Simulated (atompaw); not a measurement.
# Before and after: PAW (atompaw) potential for Cf (Z = 98)

| Item | Value |
| --- | --- |
| Element | californium (Cf) |
| Generator | atompaw 4.2.0.5 |
| Type | PAW |
| Functional | PBE |
| Relativity | scalar-relativistic |
| Frozen core | [Xe] 4f14 5d10 |
| Valence charge | 20 |
| Reference configuration | 5f10 6s2 6p6 6d0 7s1.5 7p0 (charge +0.5) |
| Partial waves | 6s (bound): rc 1.85 bohr; 7s (bound): rc 3.00 bohr; 6p (bound): rc 3.00 bohr; 7p (bound, empty): rc 3.00 bohr; 6d (bound, empty): rc 3.00 bohr; 6d channel at 1.55 Ry: rc 3.00 bohr; 5f (bound): rc 1.40 bohr; 5f channel at 0.25 Ry: rc 1.40 bohr |
| Local potential | ultrasoft scheme with l = 4 at -0.5 Ry, radius 2.40 bohr |
| Core correction | smooth core density matched at 1.65 bohr |
| Augmentation charge | sinc compensation charge, radius 2.85 bohr; PAW radius 3.00 bohr; waves and projectors: modrrkj vanderbiltortho |

All-electron outer shells of the reference configuration (PBE, scalar-relativistic, ld1.x):

| shell | level (eV) | outermost node (bohr) | outermost maximum (bohr) |
| --- | --- | --- | --- |
| 5p | -265.35 | 0.37 | 0.63 |
| 5d | -129.59 | 0.39 | 0.71 |
| 6s | -59.48 | 0.69 | 1.18 |
| 6p | -27.32 | 0.79 | 1.44 |
| 5f | -7.23 | 0.38 | 0.87 |
| 7s | -6.57 | 1.56 | 3.21 |
| 6d | -3.45 | 0.94 | 2.32 |
| 7p | -2.88 | 2.03 | 4.66 |

Change: all radii scaled by about 0.90 (s 1.66, p 2.68, d 2.68, f 1.26 bohr); local potential ultrasoft scheme with l = 4 at -0.5 Ry, radius 2.14 bohr; augmentation sinc compensation charge, radius 2.54 bohr; PAW radius 2.68 bohr; waves and projectors: modrrkj vanderbiltortho; core correction smooth core density matched at 1.48 bohr.

Cutoffs: the cutoffs (Ry, on a coarse ladder) from which the occupation-weighted sum of valence levels, in a spherical-Bessel basis at the reference potential, stays within 10 and 1 mRy of its value at 400 Ry; they do not see the model core or the augmentation charge, which bear on the density cutoff.

Question: What does the change do?

Answer: The potential gets harder (70 Ry and 160 Ry → 90 Ry and 160 Ry); both files keep a bound ghost (p). A smaller radius makes the pseudo-wave follow the all-electron one further in, where it bends more sharply, so more plane waves are needed.

```tsv
quantity	base	changed
cutoff, loose	70 Ry	90 Ry
cutoff, tight	160 Ry	160 Ry
loose cutoff by channel (10 mRy a level)	s 10 Ry, p 6 Ry, f 55 Ry	s 10 Ry, p 8 Ry, f 70 Ry
bound ghosts	p	p
lowest overlap eigenvalue by channel	s 0.32, p 1.00, d 1.00, f 0.01	s 0.60, p 0.92, d 1.00, f 0.00
```

 A true bound ghost makes a file unfit for plane-wave use even where its test errors are small: the radial tests pick states by their node count and pass the ghost by. The cutoffs see the waves, projectors and local potential, not the compensation charge or the core.

Cost: of two timed runs behind this, the shorter took 14 s of wall time and the longer 16 s, on one thread (processor not recorded).
